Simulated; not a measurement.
Consider the ligand exchange at the Si–C bond: `NC(F)[SiH3]` + `NC[SeH]` → `NC[Se][SiH3]` + `NCF`.

Isolated molecules relaxed with PBE0-D4/def2-TZVP; ΔE leaves out vibrations. CBS: MP2 limit from def2 TZ/QZ plus the TZ coupled-cluster correction, frozen cores. Functionals use def2-TZVPP. HSE06 is defined as in plane-wave codes. For Se outer-core shells are correlated without core-valence functions, which leaves a few kJ/mol of doubt a bond. Scalar relativity is left out up to krypton. One conformer a species, not always the lowest.

```json
{"level": "r2SCAN-D4", "ΔE (kJ/mol)": "-96.4", "difference from CCSD(T)/CBS": "1.3"}
{"level": "PBE0-D4", "ΔE (kJ/mol)": "-99.3", "difference from CCSD(T)/CBS": "-1.6"}
{"level": "r2SCANh-D4", "ΔE (kJ/mol)": "-98.1", "difference from CCSD(T)/CBS": "-0.4"}
{"level": "HSE06-D4", "ΔE (kJ/mol)": "-99.4", "difference from CCSD(T)/CBS": "-1.7"}
{"level": "B2PLYP", "ΔE (kJ/mol)": "-94.1", "difference from CCSD(T)/CBS": "3.6"}
{"level": "PBE-QIDH", "ΔE (kJ/mol)": "-102.4", "difference from CCSD(T)/CBS": "-4.7"}
{"level": "revPBE", "ΔE (kJ/mol)": "-90.4", "difference from CCSD(T)/CBS": "7.3"}
{"level": "BLYP", "ΔE (kJ/mol)": "-83.9", "difference from CCSD(T)/CBS": "13.8"}
{"level": "r2SCAN", "ΔE (kJ/mol)": "-95.7", "difference from CCSD(T)/CBS": "2.0"}
{"level": "r2SCANh", "ΔE (kJ/mol)": "-97.3", "difference from CCSD(T)/CBS": "0.4"}
{"level": "CAM-B3LYP", "ΔE (kJ/mol)": "-87.6", "difference from CCSD(T)/CBS": "10.1"}
{"level": "CCSD(T)/def2-SVP", "ΔE (kJ/mol)": "-96.1", "difference from CCSD(T)/CBS": "1.6"}
{"level": "MP2/def2-TZVPP", "ΔE (kJ/mol)": "-103.5", "difference from CCSD(T)/CBS": "-5.8"}
{"level": "CCSD/def2-TZVPP", "ΔE (kJ/mol)": "-95.7", "difference from CCSD(T)/CBS": "2.0"}
{"level": "CCSD(T)/def2-TZVPP", "ΔE (kJ/mol)": "-96.2", "difference from CCSD(T)/CBS": "1.5"}
{"level": "HF/def2-QZVPP", "ΔE (kJ/mol)": "-96.7", "difference from CCSD(T)/CBS": "1.0"}
{"level": "CCSD(T)/CBS", "ΔE (kJ/mol)": "-97.7", "difference from CCSD(T)/CBS": "0"}
```

Largest T1 diagnostic among the species: 0.012.

The D4 term adds −4.7 kJ/mol with B3LYP and −2.6 kJ/mol with PBE0; it sums over pairs of atoms, weighted by their polarisabilities, and B3LYP, whose exchange is more repulsive, gets the larger term. From r2SCAN to r2SCAN0 (25 % exact exchange), in def2-TZVPP and without D4, ΔE moves by −3.9 kJ/mol.

B3LYP here is the variant with VWN-RPA as its local correlation; programs differ in this.

CCSD(T)/CBS has its own doubt, a few kJ/mol and more with outer-core shells, so smaller differences from it don't rank the levels.

Wall-clock times of runs on species here (7 to 11 atoms): PBE0-D4/def2-TZVPP single point (4 runs), 1.1 to 4.2 s each; CCSD(T)/def2-SVP single point (4 runs), 0.75 to 7 s each; r2SCANh-D4/def2-TZVPP single point (4 runs), 2 to 6.5 s each; MP2/def2-QZVPP single point (4 runs), 6 to 29 s each; CCSD(T)/def2-TZVPP single point (4 runs), 13 s to 3.2 min each; PBE0-D4/def2-TZVP vibrational analysis (4 runs), 32 s to 2.8 min each. They ran on 2 to 4 threads of Arm Neoverse V1 or Arm Neoverse V2. The hosts were shared with other jobs. The program was a development build.
